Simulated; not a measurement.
Results of a calculation; reference values are marked as such.
Problem. Isoelectronic series with 16 electrons, each ion in its NIST ground configuration. Level of theory: Dirac Kohn-Sham, PBE, spin-unpolarised, spherical densities, point nucleus; open shells are shared between the two j in proportion to 2j + 1 (a radial shooting solver on a logarithmic mesh with Libxc functionals). Total energies (hartree) and orbital eigenvalues (hartree):

ion,configuration,E (hartree),3p3/2,3p1/2,3s1/2
Ac73+,[Ne] 3s2 3p4,-19099.7118,-339.0829,-371.7700,-380.6903
U76+,[Ne] 3s2 3p4,-20648.0211,-366.7996,-405.4473,-414.9462
Am79+,[Ne] 3s2 3p4,-22286.1113,-395.6953,-441.2514,-451.3709
Md85+,[Ne] 3s2 3p4,-25860.8852,-457.0800,-519.9282,-531.4426
Rf88+,[Ne] 3s2 3p4,-27815.9369,-489.5978,-563.2292,-575.5363
Bh91+,[Ne] 3s2 3p4,-29898.4510,-523.3522,-609.5343,-622.7139
Ds94+,[Ne] 3s2 3p4,-32123.8579,-558.3574,-659.1959,-673.3448

Estimate the row of Cf82+ ([Ne] 3s2 3p4).

Solution. E (hartree) -24020.9600; 3p3/2 -425.7840; 3p1/2 -479.3467; 3s1/2 -490.1354.

Timing: 8 timed runs behind this took 0.09 to 0.13 s of wall time each (median 0.11 s), on one thread (processor not recorded).
